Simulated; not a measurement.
Two members of one family (MoO2(chelate)2), computed with an electronic-structure code in the gas phase; def2 core potentials for Mo, no spin–orbit coupling. The two geometries come from different levels. Binding counts from free atoms in the multiplicity of their measured ground term, without zero-point energy. Names give formal oxidation states. A dash marks a value that wasn't run or was left out as unsound. The structures are stationary points that may keep the symmetry of their start. Remarks come from the PBE and PBE0 runs and from stability tests at other levels; not every state was tested.

First: cis-MoO2(S2COMe)2 (singlet, charge 0, PBE-D4/def2-SVP geometry).

```
atom   x (Å)   y (Å)   z (Å)
 Mo1   0.430  -0.405   2.030
  O2   1.350  -1.543   2.898
  O3  -0.597   0.394   3.133
  S4   1.164  -1.525  -0.345
  C5  -0.413  -2.122  -0.306
  O6  -0.831  -2.922  -1.278
  C7  -2.167  -3.451  -1.232
  S8  -1.461  -1.652   1.001
  H9  -2.256  -4.112  -2.112
 H10  -2.323  -4.030  -0.299
 H11  -2.912  -2.632  -1.288
 S12   2.344   1.091   1.602
 C13   1.373   2.024   0.504
 O14   1.981   3.085  -0.009
 C15   1.259   3.908  -0.940
 S16  -0.204   1.541   0.155
 H17   1.956   4.713  -1.230
 H18   0.956   3.312  -1.826
 H19   0.351   4.326  -0.458
```

```json
{"level": "LDA (SPW92)/def2-TZVP", "HOMO (eV)": "-6.36", "LUMO (eV)": "-3.78", "gap (eV)": "2.57", "vertical triplet (eV)": "–", "binding per atom (eV)": "5.15"}
{"level": "PBE-D4/def2-SVP", "HOMO (eV)": "-6.10", "LUMO (eV)": "-3.52", "gap (eV)": "2.59", "vertical triplet (eV)": "–", "binding per atom (eV)": "4.55"}
{"level": "r2SCAN-D4/def2-TZVP", "HOMO (eV)": "-6.45", "LUMO (eV)": "-3.58", "gap (eV)": "2.86", "vertical triplet (eV)": "2.84", "binding per atom (eV)": "4.29"}
{"level": "PBE0-D4/def2-SVP", "HOMO (eV)": "-7.28", "LUMO (eV)": "-2.92", "gap (eV)": "4.36", "vertical triplet (eV)": "–", "binding per atom (eV)": "4.28"}
{"level": "PBE0-D4/def2-TZVP", "HOMO (eV)": "-7.28", "LUMO (eV)": "-2.88", "gap (eV)": "4.41", "vertical triplet (eV)": "3.04", "binding per atom (eV)": "4.24"}
```

Metal–donor distances: 2 × O 1.70 to 1.71 Å, 4 × S 2.47 to 2.78 Å. Remarks: restricted SCF unstable in HF.

Second: cis-MoO2(hfac)2 (singlet, charge 0, r2SCAN-D4/def2-SVP geometry).

```xyz
31

Mo   -1.9066   -0.3283   -1.0335
O    -2.3231    0.1604   -2.5885
O    -3.2628   -1.1262   -0.4383
O     0.1235    0.6251   -1.2063
C     0.6212    1.5499   -0.5267
C     2.1486    1.6648   -0.6421
F     2.5052    1.8655   -1.9097
F     2.6968    0.5121   -0.2261
F     2.6403    2.6571    0.1043
C    -0.0854    2.4322    0.3173
C    -1.4584    2.3108    0.4552
C    -2.2490    3.3215    1.2935
F    -3.1596    3.9250    0.5274
F    -1.4499    4.2550    1.8194
F    -2.8751    2.6908    2.2865
O    -2.2114    1.4084   -0.0507
H     0.4411    3.2267    0.8420
O    -0.8023   -1.9273   -1.5855
C     0.2262   -2.5273   -1.1182
C     0.7655   -3.5892   -2.0834
F     1.1024   -3.0175   -3.2403
F    -0.1762   -4.5035   -2.3168
F     1.8418   -4.2042   -1.5838
C     0.8469   -2.3057    0.1006
C     0.2911   -1.3908    1.0203
C     1.0162   -1.1061    2.3443
F     0.2015   -1.3105    3.3764
F     1.3945    0.1835    2.3517
F     2.1061   -1.8639    2.4987
O    -0.7577   -0.7285    0.8570
H     1.7487   -2.8599    0.3553
```

Q: What does the change do? Estimate second minus first.

A: 
| level | Δ HOMO (eV) | Δ LUMO (eV) | Δ gap (eV) | Δ vertical triplet (eV) | Δ binding per atom (eV) |
| --- | --- | --- | --- | --- | --- |
| LDA (SPW92)/def2-TZVP | -1.42 | -1.16 | 0.26 | – | 0.91 |
| PBE-D4/def2-SVP | -1.27 | -0.95 | 0.32 | – | 0.83 |
| r2SCAN-D4/def2-TZVP | -1.34 | -1.01 | 0.33 | -0.25 | 0.66 |
| PBE0-D4/def2-SVP | -1.44 | -0.97 | 0.48 | – | 0.77 |
| PBE0-D4/def2-TZVP | -1.43 | -1.01 | 0.42 | -0.37 | 0.67 |

Metal–donor distances: 6 × O 1.68 to 2.25 Å. Remarks: restricted SCF unstable in HF.

Run times: 20 timed runs behind this (inputs of 19 to 31 atoms) needed 4.6 s to 2.9 min of wall time each (median 14 s), on one NVIDIA H100 GPU, with 2 threads of AMD EPYC 7R13. For example: PBE-D4/def2-SVP single point (2 runs, 19 to 31 atoms), 6.5 to 8.5 s each; PBE0-D4/def2-SVP single point (2 runs, 19 to 31 atoms), 8 to 12 s each; PBE0-D4/def2-TZVP single point (8 runs, 19 to 31 atoms), 4.6 to 25 s each; r2SCAN-D4/def2-TZVP single point (4 runs, 19 to 31 atoms), 5.5 to 21 s each; PBE-D4/def2-SVP relaxation (19 atoms), 48 s; r2SCAN-D4/def2-SVP relaxation (31 atoms), 2.9 min. Launch command: `dft run in.yaml --threads 2 --pin off --events-out ev --progress --plain --max-ram 32768MiB --backend cuda --devices 0, --max-vram 18GiB`. This isn't a like-for-like benchmark. The hosts and some GPUs were shared, and the program was a development build.
